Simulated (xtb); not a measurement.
C2H4N, charge -1, singlet, from a rough starting geometry.

Here is a job for xtb.
```
$ xtb mol.xyz --gfn 2 --chrg -1 --opt vtight --json

# file mol.xyz
7

C      0.00008710    -0.02332600     0.75711204
N     -0.01722845     1.30888359     0.00887482
C      0.02548029    -0.06061591    -0.68534617
H     -0.87757563    -0.24587231     1.33777820
H     -0.91904722    -0.23698535    -1.27270027
H      0.91855281    -0.32956365     1.28554708
H      0.89122944    -0.32355331    -1.27287900
```

Task: What does this run give for the HOMO-LUMO gap, total energy at the end of the optimisation?

Result: 
```json
{
  "HOMO-LUMO gap": "7.19 eV",
  "total_energy_at_the_end_of_the_optimisation": "-9.3261 Eh"
}
```
